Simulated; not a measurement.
Ag4+, configuration [Kr] 4d7. Calculated with a radial shooting solver on a logarithmic mesh with Libxc functionals: Dirac Kohn-Sham, BP86, spin-unpolarised, spherical densities, finite nucleus; open shells fill j = l - 1/2 first; Fermi nuclear charge, rms radius 4.5454 fm.

Spin-orbit splittings of the eigenvalues, e(l+1/2) - e(l-1/2), with zeta = 2 splitting/(2l+1) and mean radii in bohr:

shell	occ.	splitting (eV)	zeta (eV)	<r> j=l-1/2	<r> j=l+1/2
2p	6	175.4	116.9	0.1141	0.1192
3p	6	30.97	20.65	0.3599	0.3708
3d	10	6.239	2.496	0.3436	0.3471
4p	6	5.335	3.557	0.9579	0.9857
4d	7	0.7241	0.2896	1.192	1.203
5p	0	0.8524	0.5683	2.438	2.495

Timing: the calculation behind this took 0.16 s of wall time on one thread (processor not recorded).
